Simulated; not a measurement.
Og I, configuration [Rn] 5f14 6d10 7s2 7p5 7d1 (a chosen configuration; the ground configuration is not known). Calculated with a radial shooting solver on a logarithmic mesh with Libxc functionals: scalar-relativistic Kohn-Sham, Wu-Cohen GGA, spin-polarised, spherical densities, finite nucleus; open shells are filled with parallel spins first (spin-orbit coupling, left out, can overturn this in heavy ions); Fermi nuclear charge, rms radius 6.14 fm (estimated from 0.836 A^(1/3) + 0.57 fm). Some entries of the table are withheld. Estimate them.

orbital  occ.  eigenvalue (hartree)  <r> (bohr)
1s up       1             -8183.273    0.008802
1s down     1             -8183.272    0.008802
2s up       1             -1713.473     0.03707
2s down     1             -1713.473     0.03707
2p up       3             -1232.702     0.03876
2p down     3             -1232.701     0.03876
3s up       1             -465.8273     0.09762
3s down     1             -465.8270     0.09762
3p up       3             -338.5602      0.1092
3p down     3             -338.5599      0.1092
3d up       5             -269.9329      0.1015
3d down     5             -269.9326      0.1015
4s up       1             -137.3261      0.2081
4s down     1             -137.3257      0.2081
4p up       3             -96.25777      0.2386
4p down     3             -96.25734      0.2386
4d up       5             -70.22663      0.2469
4d down     5             -70.22618      0.2469
4f up       7             -47.17745      0.2330
4f down     7             -47.17702      0.2330
5s up       1             -38.11669      0.4068
5s down     1             -38.11589      0.4068
5p up       3             -24.24412      0.4780
5p down     3             -24.24337      0.4780
5d up       5             -14.55302      0.5352
5d down     5             -14.55213      0.5352
6s up       1              -8.30834      0.8024
6s down     1              -8.30635      0.8024
5f up       7              -5.84913      0.6111
5f down     7              -5.84794      0.6110
6p up       3              -4.27307      0.9999
6p down     3              -4.27088      0.9996
6d up       5              -1.48311       1.298
6d down     5              -1.47788       1.295
7s up       1              -1.17542       1.782
7s down     1              -1.16099       1.775
7p up       3              -0.39491         (1)
7p down     2              -0.37005         (2)
7d up       1                   (3)       7.092

Answer. 
(1) 7p up <r> (bohr): 2.583
(2) 7p down <r> (bohr): 2.570
(3) 7d up eigenvalue (hartree): -0.02581

Run time: the run behind this took 0.49 s on one thread (processor not recorded).
